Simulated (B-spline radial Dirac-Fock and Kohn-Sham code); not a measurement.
EELS cross sections of the Po M5 (3d5/2) edge

System: neutral polonium in the configuration 1s2 2s2 2p6 3s2 3p6 3d10 4s2 4p6 4d10 4f14 5s2 5p6 5d10 6s2 6p4. Model: the first Born approximation with generalised oscillator strengths from a Dirac-Hartree-Slater potential (longitudinal and transverse terms; continuum final states only, so no white lines or fine structure). Program: a radial B-spline solver. The edge is taken at 2683.0 eV (tabulated value).

Input file task.json (cfg lists n, l and occupation; rrms is the nuclear radius in fm):

```json
{"items": [{
  "Z": 84,
  "q": 0,
  "cfg": [[1, 0, 2], [2, 0, 2], [2, 1, 6], [3, 0, 2], [3, 1, 6], [3, 2, 10], [4, 0, 2], [4, 1, 6], [4, 2, 10], [4, 3, 14], [5, 0, 2], [5, 1, 6], [5, 2, 10], [6, 0, 2], [6, 1, 4]],
  "A": 209,
  "rrms": 5.5628,
  "do": "eels",
  "beams": [[60, 10], [60, 50], [60, 100], [100, 5], [100, 20], [100, 50], [100, 100], [120, 5], [120, 10], [120, 50], [200, 5], [300, 20], [300, 50], [300, 100]],
  "edges": {"M5": 2683.0}
}]}
```

Run with: `python xray2_run.py task.json out`

Generalised oscillator strength df/dE of the whole subshell in 10⁻³ per eV, against momentum transfer:

| q (1/a₀) | 10 eV above | 30 eV above | 40 eV above | 50 eV above |
| --- | --- | --- | --- | --- |
| 0.0400 | 1.79 | 4.20 | 4.08 | 3.91 |
| 0.0527 | 1.79 | 4.20 | 4.08 | 3.91 |
| 0.0695 | 1.79 | 4.20 | 4.08 | 3.91 |
| 0.0916 | 1.79 | 4.20 | 4.08 | 3.91 |
| 0.121 | 1.79 | 4.20 | 4.08 | 3.91 |
| 0.159 | 1.79 | 4.19 | 4.08 | 3.91 |
| 0.210 | 1.79 | 4.19 | 4.08 | 3.91 |
| 0.277 | 1.79 | 4.19 | 4.08 | 3.91 |
| 0.365 | 1.79 | 4.19 | 4.08 | 3.91 |
| 0.481 | 1.79 | 4.19 | 4.07 | 3.90 |
| 0.634 | 1.79 | 4.18 | 4.07 | 3.90 |
| 0.836 | 1.78 | 4.16 | 4.05 | 3.88 |
| 1.10 | 1.77 | 4.14 | 4.03 | 3.86 |
| 1.45 | 1.76 | 4.10 | 3.99 | 3.83 |
| 1.91 | 1.74 | 4.03 | 3.93 | 3.76 |
| 2.52 | 1.70 | 3.91 | 3.81 | 3.66 |
| 3.33 | 1.63 | 3.71 | 3.62 | 3.48 |
| 4.39 | 1.51 | 3.39 | 3.32 | 3.19 |
| 5.78 | 1.34 | 2.91 | 2.85 | 2.75 |
| 7.62 | 1.09 | 2.23 | 2.19 | 2.12 |
| 10.0 | 0.772 | 1.43 | 1.42 | 1.38 |
| 13.2 | 0.442 | 0.725 | 0.721 | 0.709 |
| 17.5 | 0.188 | 0.282 | 0.281 | 0.277 |
| 23.0 | 0.0634 | 0.0952 | 0.0947 | 0.0934 |
| 30.3 | 0.0226 | 0.0329 | 0.0328 | 0.0323 |
| 40.0 | 0.00699 | 0.00900 | 0.00901 | 0.00897 |

As q goes to zero the values tend to the optical oscillator strength. At 50 eV above the edge the largest value on this grid is at q = 0.0400 per a₀; a free electron at rest would take up the loss of 2733 eV at q = 14.2 per a₀, where the Bethe ridge forms once the loss is well above the edge energy.

Values without a named source are computed, but for edge energies of neutral atoms, which are taken from tables.
